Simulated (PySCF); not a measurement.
Deuteron quadrupole couplings in `CCCO/C(C)=C\[S-]`

Compound: C6H11OS (charge -1).
Atom-mapped SMILES: `[CH3:1][CH2:2][CH2:3][O:4]/[C:5]([CH3:6])=[CH:7]\[S-:8]` (hydrogens: H9, H10, H11 on C1; H12, H13 on C2; H14, H15 on C3; H16, H17, H18 on C6; H19 on C7)

Structure used (GFN2-xTB), in Å, numbered top down from 1:
```xyz
19
C6H11OS angstrom
C      3.080   -0.404   -0.232
C      1.867   -0.017    0.601
C      0.602    0.047   -0.249
O     -0.479    0.394    0.588
C     -1.768    0.102    0.105
C     -2.727    1.183    0.540
C     -2.168   -0.959   -0.614
S     -1.311   -2.324   -1.210
H      2.910   -1.366   -0.709
H      3.259    0.335   -1.011
H      3.972   -0.474    0.390
H      2.030    0.953    1.079
H      1.706   -0.754    1.389
H      0.718    0.807   -1.044
H      0.414   -0.924   -0.725
H     -3.755    0.885    0.348
H     -2.605    1.377    1.608
H     -2.528    2.120    0.009
H     -3.228   -0.969   -0.871
```

Level: PBE0/pcSseg-1 (PySCF, non-relativistic); Q(2H) = 0.00286 b; rigid geometry, the same for H and D, with no vibrational averaging.

Question: Rank these positions by the coupling χzz of a deuteron there, largest first.
A. H12 (methylene hydrogen)
B. H10 (methyl hydrogen)
C. H14 (methylene hydrogen)
D. H15 (methylene hydrogen)

Answer: B (213 kHz), A (205 kHz), C (189 kHz), D (165 kHz).

Question: Tabulate Vzz, the asymmetry η and χzz = 234.96 MHz × Q × Vzz for every hydrogen position.

Answer: 
```
atom  bonded to  bond length (Å)  Vzz (au)     η  χzz (kHz)
  H9         C1            1.087    0.3150  0.01        212
 H10         C1            1.089    0.3168  0.01        213
 H11         C1            1.090    0.3176  0.01        213
 H12         C2            1.094    0.3050  0.01        205
 H13         C2            1.092    0.3067  0.01        206
 H14         C3            1.106    0.2815  0.08        189
 H15         C3            1.098    0.2456  0.10        165
 H16         C6            1.088    0.3191  0.02        214
 H17         C6            1.092    0.3124  0.01        210
 H18         C6            1.095    0.3086  0.01        207
 H19         C7            1.091    0.3189  0.08        214
```

Question: How does χzz go with the bond length over the 11 C–H bonds?

Answer: A straight-line fit has a slope of -19.6 kHz for each 0.01 Å, with a correlation coefficient of -0.72, over lengths from 1.087 to 1.106 Å.

Question: Give the 2H NMR doublet splittings at H11 for a magnetic field along the z, y and x axes of the gradient: 3χ/2, 3χ(1 + η)/4, 3χ(1 − η)/4.

Answer: With |χ| = 213.4 kHz and η = 0.009: 320, 162 and 159 kHz, to first order and without motion.

Isolated species at its GFN2-xTB geometry (one conformer only). The pcSseg-1 basis has no diffuse functions, a weakness for an anion. The HOMO energy is positive at this level (+0.17 eV), so the outermost electrons may be held by the finite basis alone. GFN2-xTB bond lengths can be off by several hundredths of an ångström, more for odd bonds, and the gradients follow them. These gradients aren't converged with respect to the basis.

These values come from a run that also computed NMR shieldings. Hardware: one thread of an Intel Xeon Platinum 8488C (shared host). Cost: 43 s (with the writing of density and orbital grids), 0.88 GiB resident at most.
